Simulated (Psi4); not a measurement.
Cs, charge +1, triplet (an excited state with one 5p electron raised to 6s; the ground state of Cs⁺ is the closed-shell singlet) (core potentials on Cs).

The Psi4 input:
```
memory 2 GB

molecule mol {
1 3
Cs    0.000000    0.000000    0.000000
}

set {
  basis def2-sv(p)
  reference rohf
}

energy('scf')
print_variables()
```

Estimate the total energy that HF/def2-SV(P) (Psi4) returns for this input.

-19.2215 Eh

Predict the number of basis functions from HF/def2-SV(P).

24

These values belong to the state on which the SCF converged, which isn't shown to be the lowest.
